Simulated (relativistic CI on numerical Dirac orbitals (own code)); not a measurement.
Calculated at this level of theory: Dirac-Coulomb-Breit CI, orbitals from a KLI potential per configuration, a model potential for QED, unscaled Slater integrals (own radial code, finite nucleus).

CI space (outside the closed core [Ar]): 3d¹⁰4s², 3d¹⁰4s4p, 3d¹⁰4p², 3d¹⁰4s4d, 3d¹⁰4s4f, 3d¹⁰4d², 3d¹⁰4p4d, 3d¹⁰4f², 3d¹⁰4p4f, 3d¹⁰4d4f, 3d¹⁰4s5s, 3d¹⁰4s5p, 3d¹⁰4s5d, 3d¹⁰4s5f, 3d¹⁰4s5g, 3d¹⁰4s6s, 3d¹⁰4s6p, 3d¹⁰4s6d, 3d¹⁰4s6f, 3d⁹4s²4p, 3d¹⁰4s7s, 3d⁹4s²4d, 3d⁹4s²4f, 3d⁹4s²5s, 3d⁹4s²5p, 3d⁹4s²5d. Double excitations out of closed p, d and f shells are left out; levels of such configurations are missing from the list, as are those of other unlisted configurations, and high levels can miss mixing partners. These lack a partner that the ground configuration has and come out too high: 3d⁹4s²4p, 3d⁹4s²4d, 3d⁹4s²4f, 3d⁹4s²5s, 3d⁹4s²5p.

At this charge energies of transitions that change n are usually good to better than 1 %, and those within a shell (Δn = 0) to a few per cent.

Outline of the computed level scheme of Fr LVIII. Lowest level of each configuration: 3d¹⁰4s² ¹S0 at 0.00 eV; 3d¹⁰4s4p ³P°0 at 117.18 eV; 3d¹⁰4p² ³P0 at 267.61 eV; 3d¹⁰4s4d ³D1 at 559.61 eV; 3d¹⁰4p4d ³F°2 at 682.88 eV; 3d¹⁰4s4f ³F°2 at 822.17 eV; 3d¹⁰4p4f ³G3 at 951.74 eV; 3d¹⁰4d² ³F2 at 1128.33 eV.

Some strong electric-dipole decays among the lowest 45 levels: 3d¹⁰4d² ³P0 → 3d¹⁰4p4d ³D°1 (5.4e+12 s⁻¹); 3d¹⁰4p4d ³D°1 → 3d¹⁰4p² ³P0 (3.7e+12 s⁻¹); 3d¹⁰4p² ¹S0 → 3d¹⁰4s4p ¹P°1 (3.5e+12 s⁻¹); 3d¹⁰4s4d ³D2 → 3d¹⁰4s4p ³P°1 (3.4e+12 s⁻¹); 3d¹⁰4d² ³F2 → 3d¹⁰4p4d ³D°1 (2.8e+12 s⁻¹); 3d¹⁰4d² ³P1 → 3d¹⁰4p4d ³P°2 (2.7e+12 s⁻¹); 3d¹⁰4d² ³F2 → 3d¹⁰4p4d ³F°2 (2.7e+12 s⁻¹); 3d¹⁰4p4d ³F°3 → 3d¹⁰4s4d ³D2 (2.6e+12 s⁻¹).

LS names give the leading component of a level, which can be under half, so a name can repeat, a term be missing and a line seem to break the LS rules.

Cost: the calculation behind this needed 1.9 s (wall time) on one thread of Intel Xeon Platinum 8375C (Ice Lake). The host was shared, so the time is rough.
